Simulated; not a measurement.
He, configuration [He].

Calculated with a radial shooting solver on a logarithmic mesh with Libxc functionals: non-relativistic Kohn-Sham, PBE, spin-polarised, spherical densities, point nucleus.

Energy parts (eV):
total: -78.721
kinetic: 77.714
electron-nucleus: -183.118
Hartree: 55.150
exchange-correlation: -28.468

Orbitals (lengths in bohr, moments of r in powers of bohr; r(90%) holds 90 % of the orbital's charge):
orbital  occ.  eigenvalue (eV)  r(90%)
1s          2         -15.7633    1.74

The highest occupied level is 1s at -15.763 eV. The electron density at the nucleus is 3.686 e/bohr^3. The density falls to 0.001 e/bohr^3 at r = 2.56 bohr. Summed over all electrons, <r^2> = 2.509 bohr^2, which gives a Langevin (diamagnetic) susceptibility term of -1.99 x 10^-6 cm^3/mol. Virial ratio -V/T = 2.01295.

Timing: the run behind this took 0.06 s (wall time) on one thread (processor not recorded).
